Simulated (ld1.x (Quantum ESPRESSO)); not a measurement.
# What one change does to a pseudopotential (At (Z = 85), ultrasoft)

| Quantity | Value |
| --- | --- |
| Element | astatine (At) |
| Generator | ld1.x (Quantum ESPRESSO) 7.5 |
| Type | ultrasoft |
| Functional | PBE |
| Relativity | scalar-relativistic |
| Frozen core | [Xe] 4f14 5d10 |
| Valence charge | 7 |
| Reference configuration | 6s2 6p5 |
| Partial waves | 6s (bound): rcut 1.40, rcutus 1.90 bohr; 6s channel at 2.8 Ry: rcut 1.40, rcutus 1.90 bohr; 6p (bound): rcut 1.75, rcutus 2.20 bohr; 6p channel at 0.1 Ry: rcut 1.75, rcutus 2.20 bohr |
| Local potential | all-electron potential smoothed inside 1.55 bohr (lloc = -1) |
| Core correction | none |
| Augmentation charge | built from norm-conserving waves at rcut, not smoothed further |

Change: wave 6s channel at 2.8 Ry: rcut 1.40, rcutus 1.90 bohr becomes 6s channel at -1.3 Ry: rcut 1.40, rcutus 1.90 bohr.

Cutoffs: the cutoffs (Ry, on a coarse ladder) from which the occupation-weighted sum of valence levels, in a spherical-Bessel basis at the reference potential, stays within 10 and 1 mRy of its value at 400 Ry; they do not see the model core or the augmentation charge, which bear on the density cutoff. Errors are all-electron minus pseudo energies relative to the spin-unpolarised reference configuration.

**Question.** What does the change do?

**Answer.** The potential gets neither clearly harder nor softer (10 Ry and 21 Ry → 10 Ry and 21 Ry); both files keep a bound ghost (d, s); of the 7 tests that both files solve, the error grows in 1 and shrinks in 0 by more than 15 % and 0.3 meV (median size 31.1 → 33.0 meV); the range in which the s phases agree narrows (upper end at the end of the scan → 3.2).

```csv
quantity,base,changed
"cutoff, loose",10 Ry,10 Ry
"cutoff, tight",21 Ry,21 Ry
bound ghosts,"s, d","s, d"
"error for 6s2 6p4, meV [ΔE 10.48 eV]",-8.8,-8.8
"error for 6s2 6p3, meV [ΔE 29.19 eV]",-36,-36
"error for 6s2 6p2, meV [ΔE 56.81 eV]",-87,-87
"error for 6s1 6p6, meV [ΔE 12.87 eV]",+31,+33
"error for 6s2 6p1, meV [ΔE 93.93 eV]",-139,-140
"error for 6s1 6p5, meV [ΔE 24.02 eV]",+9.8,+12
"error for 6s2 6p5.3, meV [ΔE -1.68 eV]",+0.6,+0.7
s: phases at 2.40 bohr within 0.05 rad from the reference energy up to (Ry; the scan ends near 5),to the end of the scan,3.2
p: phases at 2.40 bohr within 0.05 rad from the reference energy up to (Ry; the scan ends near 5),to the end of the scan,to the end of the scan
lowest overlap eigenvalue by channel,"s 0.42, p 0.36","s 0.34, p 0.36"
```

 A true bound ghost makes a file unfit for plane-wave use even where its test errors are small: the radial tests pick states by their node count and pass the ghost by.

Timing: two timed runs behind this took 1.4 s of wall time each, on one thread (processor not recorded).
